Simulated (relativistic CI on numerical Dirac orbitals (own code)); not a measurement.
# Level scheme of Am38+

Method of calculation: Dirac-Coulomb-Breit CI, separate exchange-only KLI orbitals for each configuration, model QED (radiative potential, 1s self-energy scaled to tabulated hydrogen-like ionisation energies), unscaled Slater integrals (own radial code, finite nucleus).

Configurations in the expansion (outside the closed core [Ar] 3d10): 4s2.4p6.4d10.4f11, 4s2.4p6.4d9.4f12, 4s2.4p6.4d10.4f10.5s, 4s2.4p6.4d8.4f13, 4s2.4p6.4d10.4f9.5s2, 4s2.4p6.4d10.4f10.5p, 4s2.4p5.4d10.4f12, 4s2.4p6.4d10.4f10.5d, 4s.4p6.4d10.4f12, 4s2.4p4.4d10.4f13, 4s2.4p5.4d9.4f13, 4p6.4d10.4f13, 4s.4p6.4d9.4f13, 4s.4p6.4d10.4f11.5s, 4s.4p5.4d10.4f13, 4p6.4d10.4f12.5s. Levels of other configurations are missing.

The lowest level is 4s2.4p6.4d10.4f11 4I°_15/2, with 82 % of that term; Hund's rules for 4s2.4p6.4d10.4f11 give 4I° with J = 15/2, in agreement.

```tsv
No.	Configuration	Term	J	E (eV)	%	Next component (%)	jj configuration (%)
1	4s2.4p6.4d10.4f11	4I°	15/2	0.0000	82	17 2K°	4f7/2^5 (94)
2	4s2.4p6.4d10.4f11	2G°	9/2	4.5696	45	35 4F°	4f7/2^5 (99)
3	4s2.4p6.4d10.4f11	2H°	11/2	6.2298	53	34 4G°	4f7/2^5 (93)
4	4s2.4p6.4d10.4f11	2P°	3/2	7.3339	38	35 2D°	4f7/2^5 (98)
5	4s2.4p6.4d10.4f11	2D°	5/2	12.6330	58	18 4F°	4f7/2^5 (90)
6	4s2.4p6.4d10.4f11	4I°	13/2	13.2440	94	5 2K°	4f5/2^5 4f7/2^6 (98)
7	4s2.4p6.4d10.4f11	2F°	7/2	15.4190	43	16 4D°	4f7/2^5 (87)
8	4s2.4p6.4d10.4f11	2H°	9/2	17.4149	38	35 4F°	4f5/2^5 4f7/2^6 (98)
9	4s2.4p6.4d10.4f11	4G°	11/2	18.6699	45	32 4I°	4f5/2^5 4f7/2^6 (91)
10	4s2.4p6.4d10.4f11	4F°	7/2	19.1026	59	34 2G°	4f5/2^5 4f7/2^6 (98)
11	4s2.4p6.4d10.4f11	4S°	3/2	19.6935	49	24 2D°	4f5/2^5 4f7/2^6 (98)
12	4s2.4p6.4d10.4f11	2K°	15/2	20.2739	65	19 2L°	4f5/2^5 4f7/2^6 (91)
13	4s2.4p6.4d10.4f11	4G°	9/2	21.7698	69	16 4F°	4f5/2^5 4f7/2^6 (96)
14	4s2.4p6.4d10.4f11	2D°	5/2	22.8148	48	30 4F°	4f5/2^5 4f7/2^6 (91)
15	4s2.4p6.4d10.4f11	2P°	1/2	23.7915	81	19 4D°	4f5/2^5 4f7/2^6 (99)
16	4s2.4p6.4d10.4f11	2I°	13/2	24.7093	60	39 2K°	4f5/2^5 4f7/2^6 (96)
17	4s2.4p6.4d10.4f11	2I°	11/2	25.7403	47	46 2H°	4f5/2^5 4f7/2^6 (94)
18	4s2.4p6.4d10.4f11	4D°	3/2	26.1250	38	35 2D°	4f5/2^5 4f7/2^6 (92)
19	4s2.4p6.4d10.4f11	4D°	7/2	26.5512	68	12 4G°	4f5/2^5 4f7/2^6 (90)
20	4s2.4p6.4d10.4f11	4G°	5/2	26.5849	39	30 2F°	4f5/2^5 4f7/2^6 (96)
21	4s2.4p6.4d10.4f11	2L°	17/2	26.7048	100		4f5/2^5 4f7/2^6 (100)
22	4s2.4p6.4d10.4f11	4I°	11/2	29.1787	57	28 2H°	4f5/2^4 4f7/2^7 (92)
23	4s2.4p6.4d10.4f11	2H°	9/2	30.4661	43	21 4I°	4f5/2^5 4f7/2^6 (61)
24	4s2.4p6.4d10.4f11	2G°	9/2	32.1362	35	28 2H°	4f5/2^4 4f7/2^7 (66)
25	4s2.4p6.4d10.4f11	2G°	7/2	34.0995	62	23 4G°	4f5/2^4 4f7/2^7 (66)
26	4s2.4p6.4d10.4f11	4F°	5/2	35.2155	43	39 2D°	4f5/2^4 4f7/2^7 (97)
27	4s2.4p6.4d10.4f11	2P°	3/2	35.6655	30	28 4F°	4f5/2^4 4f7/2^7 (93)
28	4s2.4p6.4d10.4f11	2K°	13/2	36.5921	56	39 2I°	4f5/2^4 4f7/2^7 (94)
29	4s2.4p6.4d10.4f11	2G°	7/2	37.9676	70	21 4G°	4f5/2^5 4f7/2^6 (59)
30	4s2.4p6.4d10.4f11	2L°	15/2	39.8329	80	19 2K°	4f5/2^4 4f7/2^7 (97)
```

Energies count from the lowest computed level; ° marks odd parity. Filled j subshells are mostly left out of the jj labels.

The mean weight of the leading LS term, summed over parents, in these 30 levels is 57 %, and that of the leading jj configuration (from the same eigenvectors) 90 %, so the LS labels are nominal.

At this charge energies of transitions that change n are usually good to better than 1 %, and those within a shell (Δn = 0) to a few per cent. Terms inside the open d or f shell come out too wide with unscaled integrals, by 10 to 20 % near the neutral atom and by less at high charge.

LS names give the leading component of a level, which can be under half, so a name can repeat, a term be missing and a line seem to break the LS rules.

Timing: the run behind this took 2.1 s of wall time on one thread (processor not recorded).
